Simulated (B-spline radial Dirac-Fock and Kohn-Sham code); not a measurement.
Photoionisation of curium ions at Al Kα (taken as 1486.9 eV)

Calculated with a radial atomic solver, using the independent-particle Dirac-Slater model, thresholds from Dirac-Fock. Cross sections in kb; a dash marks an empty subshell or a threshold above the photon energy.

```
 ion     configuration  total  4d3/2  4f5/2    6s  6d5/2     7s
  Cm  [Rn] 5f7 6d1 7s2   1581    165    370  2.47  0.361  0.265
 Cm⁺      [Rn] 5f7 7s2   1580    165    370  2.49      –  0.310
Cm²⁺          [Rn] 5f8   1581    165    370  2.40      –      –
```
